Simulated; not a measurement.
Rn IV, 83 electrons, occupied as [Hg] 6p(up 3, down 0). Calculated with a radial shooting solver on a logarithmic mesh with Libxc functionals: scalar-relativistic Kohn-Sham, PBE, spin-polarised, spherical densities, finite nucleus; Fermi nuclear charge, rms radius 5.6915 fm.

Normalised radial functions P(r) = r R(r), r in bohr:

```
   r/bohr * 5d up (the largest magnitude, 1.1, reaches the edge; | marks zero)
  0.00192                             *
 0.002217                             *
 0.002581                             *
 0.003005                             *
  0.00347                             *
  0.00404                             *
 0.004666                             *
 0.005432                             *
 0.006323                             *
 0.007303                             *
 0.008502                             *
 0.009818                             *
  0.01143                             *
  0.01331                             *
  0.01537                             |*
  0.01789                             |*
  0.02066                             |*
  0.02405                             |*
    0.028                             | *
  0.03234                             |  *
  0.03765                             |   *
  0.04348                             |    *
  0.05062                             |     *
  0.05892                             |      *
  0.06805                             |       *
  0.07922                             |         *
  0.09223                             |         *
   0.1065                             |         *
    0.124                             |       *
   0.1432                             |    *
   0.1667                             |*
   0.1941                         *   |
   0.2241                    *        |
   0.2609                *            |
   0.3013               *             |
   0.3508                *            |
   0.4084                     *       |
   0.4717                            *|
   0.5491                             |       *
   0.6341                             |               *
   0.7382                             |                      *
   0.8594                             |                          *
   0.9925                             |                          *
    1.155                             |                       *
    1.334                             |                   *
    1.553                             |              *
    1.808                             |         *
    2.089                             |     *
    2.431                             |  *
    2.808                             | *
    3.269                             |*
    3.806                             *
    4.395                             *
    5.117                             *
    5.909                             *
    6.879                             *
```

5d up: eigenvalue -77.499 eV, 2 radial nodes at r = 0.171, 0.480 bohr, <r> = 1.07 bohr, 90 % of the charge inside 1.59 bohr.

Run time: the calculation behind this took 0.32 s (wall time) on one thread (processor not recorded).
